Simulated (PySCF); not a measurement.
Isomers of C4H10OSi, one GFN2-xTB conformer each. Single-point energies are computed at PBE0/pcSseg-1 (PySCF, gas phase, no added dispersion term), electronic only.

| SMILES | GFN2-xTB relative energy (kcal/mol) |
| --- | --- |
| C=CCC[SiH2]O | 23.8 |
| C=CO[SiH](C)C | 27.0 |
| CO[SiH]1CCC1 | 24.3 |
| O[SiH]1CCCC1 | 3.7 |
| C=C[C@@H](C)[SiH2]O | 22.0 |
| CO[C@H]1CC[SiH2]1 | 55.9 |
| C[C@@H]1CCO[SiH2]1 | 0.0 |
| CCC(=O)C[SiH3] | 36.1 |
| CCO[C@H]1C[SiH2]1 | 71.6 |
| C=CCCO[SiH3] | 19.1 |

Conformers: `[CH2:1]=[CH:2][CH2:3][CH2:4][SiH2:5][OH:6]` with C1–C2–C3–C4 -116°, C2–C3–C4–Si5 180°, C3–C4–Si5–O6 179°, C4–Si5–O6–H 53°; `[CH2:1]=[CH:2][O:3][SiH:4]([CH3:5])[CH3:6]` with C1–C2–O3–Si4 171°, C2–O3–Si4–C5 -62°; `[CH3:1][O:2][SiH:3]1[CH2:4][CH2:5][CH2:6]1` with C1–O2–Si3–C4 180°, O2–Si3–C4–C5 131°, Si3–C4–C5–C6 -15°, C4–C5–C6–Si3 15°, O2–Si3–C6–C5 -119°; `[OH:1][SiH:2]1[CH2:3][CH2:4][CH2:5][CH2:6]1` with H–O1–Si2–C3 55°, O1–Si2–C3–C4 -109°, Si2–C3–C4–C5 -36°, C3–C4–C5–C6 51°, C4–C5–C6–Si2 -39°; `[CH2:1]=[CH:2][C@@H:3]([CH3:4])[SiH2:5][OH:6]` with C1–C2–C3–C4 144°, C2–C3–Si5–O6 57°, C3–Si5–O6–H -35°; `[CH3:1][O:2][C@H:3]1[CH2:4][CH2:5][SiH2:6]1` with C1–O2–C3–C4 -178°, O2–C3–C4–C5 133°, C3–C4–C5–Si6 -12°, C4–C5–Si6–C3 10°, O2–C3–Si6–C5 -124°; `[CH3:1][C@@H:2]1[CH2:3][CH2:4][O:5][SiH2:6]1` with C1–C2–C3–C4 -160°, C2–C3–C4–O5 39°, C3–C4–O5–Si6 -24°, C4–O5–Si6–C2 2°; `[CH3:1][CH2:2][C:3](=[O:4])[CH2:5][SiH3:6]` with C1–C2–C3–O4 13°, C2–C3–C5–Si6 94°; `[CH3:1][CH2:2][O:3][C@H:4]1[CH2:5][SiH2:6]1` with C1–C2–O3–C4 177°, C2–O3–C4–C5 -160°; `[CH2:1]=[CH:2][CH2:3][CH2:4][O:5][SiH3:6]` with C1–C2–C3–C4 -123°, C2–C3–C4–O5 -66°, C3–C4–O5–Si6 177°.

Task: What does PBE0/pcSseg-1 give for the same structures?

Result: 
```csv
SMILES,PBE0/pcSseg-1 E (Eh),PBE0/pcSseg-1 (kcal/mol),GFN2-xTB (kcal/mol),point group
O[SiH]1CCCC1,-522.78014,0.0,3.7,C1
C[C@@H]1CCO[SiH2]1,-522.75189,17.7,0.0,C1
C=CO[SiH](C)C,-522.75102,18.3,27.0,C1
C=C[C@@H](C)[SiH2]O,-522.73857,26.1,22.0,C1
C=CCC[SiH2]O,-522.73614,27.6,23.8,C1
CO[SiH]1CCC1,-522.73358,29.2,24.3,C1
CCC(=O)C[SiH3],-522.72333,35.7,36.1,C1
C=CCCO[SiH3],-522.70977,44.2,19.1,C1
CO[C@H]1CC[SiH2]1,-522.67709,64.7,55.9,C1
CCO[C@H]1C[SiH2]1,-522.66194,74.2,71.6,C1
```

GFN2-xTB puts C[C@@H]1CCO[SiH2]1 lowest instead; measured from each level's own lowest isomer, the values differ by up to 25.1 kcal/mol (C=CCCO[SiH3]: 19.1 against 44.2). As drawn, the lowest has an O–H bond and an Si–O bond, which the highest lacks; the highest has a three-membered ring, which the lowest lacks. Neighbours under 2.5 kcal/mol apart (C[C@@H]1CCO[SiH2]1 and C=CO[SiH](C)C; C=C[C@@H](C)[SiH2]O and C=CCC[SiH2]O; C=CCC[SiH2]O and CO[SiH]1CCC1) can change places with a better method, another conformer or zero-point energy.

Task: Which frontier levels, dipoles and rotational constants go with these structures?

Result: 
| SMILES | HOMO (eV, PBE0/pcSseg-1) | LUMO (eV) | dipole (D) | A, B, C (MHz) |
| --- | --- | --- | --- | --- |
| O[SiH]1CCCC1 | -7.61 | 0.98 | 1.66 | 4878, 2283, 1840 |
| C[C@@H]1CCO[SiH2]1 | -7.76 | 0.61 | 1.71 | 4317, 2756, 1842 |
| C=CO[SiH](C)C | -6.74 | 0.79 | 1.26 | 4801, 1639, 1343 |
| C=C[C@@H](C)[SiH2]O | -7.23 | -0.10 | 1.53 | 3228, 2436, 1508 |
| C=CCC[SiH2]O | -7.43 | 0.41 | 1.49 | 10999, 974.5, 950.1 |
| CO[SiH]1CCC1 | -7.45 | 0.89 | 1.31 | 7101, 1718, 1554 |
| CCC(=O)C[SiH3] | -7.19 | -0.43 | 2.74 | 5099, 1511, 1392 |
| C=CCCO[SiH3] | -7.44 | 0.28 | 1.07 | 8332, 1142, 1065 |
| CO[C@H]1CC[SiH2]1 | -6.67 | 0.26 | 1.06 | 5066, 2106, 1618 |
| CCO[C@H]1C[SiH2]1 | -6.32 | 0.35 | 1.10 | 6763, 1460, 1323 |

Task: As an exercise, what shares would exp(−E/RT) give at 2000 K from these electronic energies alone (no entropy, no degeneracies)?

Result: RT = 3.974 kcal/mol: O[SiH]1CCCC1 97.6 %, C[C@@H]1CCO[SiH2]1 1.1 %, C=CO[SiH](C)C 1.0 %, C=C[C@@H](C)[SiH2]O 0.1 %, C=CCC[SiH2]O 0.1 %, CO[SiH]1CCC1 0.1 %, CCC(=O)C[SiH3] under 0.1 %, C=CCCO[SiH3] under 0.1 %, CO[C@H]1CC[SiH2]1 under 0.1 %, CCO[C@H]1C[SiH2]1 under 0.1 %.

Time and hardware: 10 timed runs behind this (PBE0/pcSseg-1 NMR shielding; inputs of 16 atoms) took 8.7 to 36 s of wall time each (median 14 s), on one thread of various AMD EPYC, Arm Neoverse and Intel Xeon processors. The hosts were shared with other jobs.
